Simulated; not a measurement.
Values are calculated unless marked as measured or tabulated.
Species: the einsteinium ion Es2+. Configuration: [Rn] 5f9.75 6d1.25 (fractional occupations, a model configuration).

Code: a radial shooting solver on a logarithmic mesh with Libxc functionals. Model: Dirac Kohn-Sham, LDA (Slater exchange, Perdew-Wang correlation), spin-unpolarised, spherical densities, finite nucleus; open shells are shared between the two j in proportion to 2j + 1; Fermi nuclear charge, rms radius 5.85 fm (estimated from 0.836 A^(1/3) + 0.57 fm).

Energy parts (eV):
total: -923882.38
kinetic: 1180260.26
electron-nucleus: -2428842.53
Hartree: 339193.23
exchange-correlation: -14493.34

Orbitals (lengths in bohr, moments of r in powers of bohr; <r^-3> diverges for s and p1/2; r(max) is where P^2 peaks):
orbital     occ.  eigenvalue (eV)      <r^2>  <r^-3>       <r^4>    r(max)
1s1/2          2        -138509.1  0.0002118       -   1.318e-07  0.007073
2s1/2          2        -26636.66   0.003079       -  0.00001716   0.04328
2p1/2          2        -25797.78   0.002078       -   9.534e-06   0.03014
2p3/2          4        -20254.67   0.003234   46260  0.00002061   0.04003
3s1/2          2        -6892.978    0.01999       -   0.0006094    0.1227
3p1/2          2        -6499.562    0.01777       -   0.0005075    0.1129
3p3/2          4        -5198.151    0.02381   11850   0.0008875    0.1324
3d3/2          4        -4573.616    0.01769    2126   0.0005504    0.1011
3d5/2          6        -4321.389    0.01927    1562   0.0006425    0.1062
4s1/2          2        -1842.639    0.09130       -     0.01193    0.2721
4p1/2          2        -1659.448    0.09004       -     0.01188    0.2671
4p3/2          4        -1307.515     0.1160    3256     0.01953    0.3041
4d3/2          4        -1016.396     0.1131   557.6     0.01960    0.2907
4d5/2          6        -953.5405     0.1211   397.2     0.02236    0.3010
4f5/2          6        -569.5743     0.1101   102.5     0.02107    0.2513
4f7/2          8        -552.2228     0.1138   94.96     0.02242    0.2557
5s1/2          2        -437.8953     0.3740       -      0.1954    0.5541
5p1/2          2        -362.3234     0.3986       -      0.2258    0.5653
5p3/2          4        -271.2901     0.5142   837.3      0.3765    0.6394
5d3/2          4        -160.1915     0.6231   122.7      0.5822    0.6777
5d5/2          6        -146.6464     0.6706   85.74      0.6762    0.7011
6s1/2          2         -77.2360      1.789       -       4.599     1.159
6p1/2          2         -54.3835      2.208       -       7.249     1.251
6p3/2          4         -39.6287      3.096   126.6       14.40     1.461
5f5/2    4.17857         -25.6123      1.416   11.98       4.145    0.8335
5f7/2    5.57143         -23.6881      1.512   10.74       4.819    0.8506
6d3/2        0.5         -15.8181      6.771   8.905       76.41     1.973
6d5/2       0.75         -14.8694      7.481   5.902       92.83     2.079

The highest occupied level is 6d5/2 at -14.869 eV. Summed over all electrons, <r^2> = 57.79 bohr^2, which gives a Langevin (diamagnetic) susceptibility term of -45.8 x 10^-6 cm^3/mol. The density falls to 0.001 e/bohr^3 at r = 3.88 bohr.

Time and hardware: the calculation behind this took 0.29 s (wall time) on one thread (processor not recorded).
